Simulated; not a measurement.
Results of a calculation; reference values are marked as such.
Ionisation ladder of neptunium, from Np XLV to Np LXVI. Each ion is in the ground configuration listed by NIST, and IE = E(next ion) - E(this ion). Code: a radial shooting solver on a logarithmic mesh with Libxc functionals. Model: non-relativistic Kohn-Sham, TPSS, spin-polarised, spherical densities, point nucleus; open shells are filled with parallel spins first (spin-orbit coupling, left out, can overturn this in heavy ions); meta-GGA in the generalised Kohn-Sham scheme; relativity is left out, which matters for an element this heavy.

species	configuration	E (hartree)	IE, Delta-SCF (eV)	-e(HOMO) (eV)	HOMO	<r> HOMO (bohr)	IE, NIST (eV)	kind	error (eV)
Np XLV	[Kr] 4d10 4f3	-25136.4086	2171.7	2134.2	4f up	0.295	2140	theory	+31.7
Np XLVI	[Kr] 4d10 4f2	-25056.6000	2247.4	2209.4	4f up	0.293	2230	theory	+17.4
Np XLVII	[Kr] 4d10 4f1	-24974.0113	2323.8	2285.4	4f up	0.291	2310	theory	+13.8
Np XLVIII	[Kr] 4d10	-24888.6139	2688.4	2653.3	4d	0.317	2675	theory	+13.4
Np XLIX	[Kr] 4d9	-24789.8161	2758.8	2723.6	4d down	0.316	2745	theory	+13.8
Np L	[Kr] 4d8	-24688.4311	2829.5	2794.1	4d down	0.314	2817	theory	+12.5
Np LI	[Kr] 4d7	-24584.4474	2900.5	2865.0	4d down	0.312	2894	theory	+6.5
Np LII	[Kr] 4d6	-24477.8556	2971.6	2936.1	4d down	0.311	2969	theory	+2.6
Np LIII	[Kr] 4d5	-24368.6496	3063.0	3026.4	4d up	0.309	3041	theory	+22.0
Np LIV	[Kr] 4d4	-24256.0847	3136.5	3099.7	4d up	0.307	3181	theory	-44.5
Np LV	[Kr] 4d3	-24140.8212	3210.2	3173.3	4d up	0.305	3255	theory	-44.8
Np LVI	[Kr] 4d2	-24022.8480	3284.2	3247.2	4d up	0.304	3338	theory	-53.8
Np LVII	[Kr] 4d1	-23902.1563	3358.3	3321.2	4d up	0.302	3413	theory	-54.7
Np LVIII	[Kr]	-23778.7404	3645.5	3610.5	4p	0.315	3718	theory	-72.5
Np LIX	[Ar] 3d10 4s2 4p5	-23644.7700	3715.1	3680.5	4p down	0.314	3792	theory	-76.9
Np LX	[Ar] 3d10 4s2 4p4	-23508.2409	3783.4	3749.6	4p down	0.313	3872	theory	-88.6
Np LXI	[Ar] 3d10 4s2 4p3	-23369.2021	3875.0	3839.3	4p up	0.311	3947	theory	-72.0
Np LXII	[Ar] 3d10 4s2 4p2	-23226.7988	3945.8	3910.6	4p up	0.310	4353	theory	-407.2
Np LXIII	[Ar] 3d10 4s2 4p1	-23081.7923	4015.3	3980.9	4p up	0.309	4441	theory	-425.7
Np LXIV	[Ar] 3d10 4s2	-22934.2334	4199.7	4167.2	4s	0.314	4658	theory	-458.3
Np LXV	[Ar] 3d10 4s1	-22779.8977	4276.5	4243.8	4s up	0.312	4744	theory	-467.5
Np LXVI	[Ar] 3d10	-22622.7381	7633.5	7550.1	3d	0.135	7610	theory	+23.5

Reference values: NIST Atomic Spectra Database (exp. = measured, semi-emp. = semi-empirical, theory = theoretical value adopted there). The ionisation energy per charge of the ion left behind rises most, in proportion, at Np LXVI ([Ar] 3d10), from 65.793 to 115.66 eV. Relativity is left out here, which matters for elements this heavy. Open shells are spherical and high-spin; term and fine-structure splittings are not resolved.

Run times: 23 timed runs behind this took 0.09 to 0.16 s of wall time each (median 0.14 s), on one thread (processor not recorded).
